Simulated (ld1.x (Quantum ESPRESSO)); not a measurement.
copper: TM pseudisation with PBE, scalar-relativistic reference atom.

```json
{
  "Element": "copper",
  "Generator": "ld1.x (Quantum ESPRESSO) 7.5",
  "Type": "norm-conserving Troullier–Martins (Kleinman–Bylander form)",
  "Functional": "PBE",
  "Relativity": "scalar-relativistic",
  "Frozen core": "[Ne]",
  "Valence charge": "19",
  "Reference configuration": "3s2 3p6 3d10 4s1 4p0",
  "Partial waves": "3p (bound): rc 0.65 bohr; 3d (bound): rc 1.60 bohr; 3s (bound): rc 0.65 bohr",
  "Local potential": "the s channel",
  "Core correction": "Bessel-smoothed model core inside 0.30 bohr"
}
```

Occupied shells without a wave of their own: 4s. They enter only through the test configuration that unscreens the potential, and ld1.x also counts them in the model core charge.

All-electron outer shells of the reference configuration (PBE, scalar-relativistic, ld1.x):

| shell | level (eV) | outermost node (bohr) | outermost maximum (bohr) |
| --- | --- | --- | --- |
| 2s | -1062.47 | 0.07 | 0.20 |
| 2p | -916.98 | – | 0.16 |
| 3s | -114.70 | 0.29 | 0.61 |
| 3p | -72.14 | 0.26 | 0.62 |
| 3d | -5.04 | – | 0.60 |
| 4s | -4.61 | 0.89 | 2.27 |
| 4p | -0.70 | 0.97 | 3.65 |

(1) Estimate the cutoffs (Ry, on a coarse ladder) from which the occupation-weighted sum of valence levels, in a spherical-Bessel basis at the reference potential, stays within 10 and 1 mRy of its value at 400 Ry.

(2) What does a ghost test show?

(3) Which valence shell sets the plane-wave cutoff?

(4) Tests: 3s2 3p6 3d10 4s0 4p0; 3s2 3p6 3d9 4s0 4p0; 3s2 3p6 3d8 4s0 4p0; 3s1 3p6 3d10 4s1 4p0; 3s2 3p6 3d9 4s1 4p0; 3s2 3p6 3d10 4s0.5 4p0; 3s2 3p6 3d9 4s2 4p0. Which has the largest error in its energy relative to the reference configuration, and how large is it?

## Answers

(1) 300 Ry and over 300 Ry.

(2) No extra level below or beside the all-electron valence levels (p, d, s, f tested).

(3) 3s: its level needs 300 Ry to come within 1 mRy, against 230 Ry for 4s.

(4) 3s2 3p6 3d8 4s0 4p0, with -506 meV (all-electron minus pseudo) on +68.50 eV.

ld1.x takes every shell without a wave as core, so the model core holds the 4s electrons as well and exchange and correlation see them twice. This cancels in the reference configuration, but the file is broken for other ones, and its errors say nothing about a proper core correction.

The calculation behind this needed 2.6 s of wall time on one thread (processor not recorded).
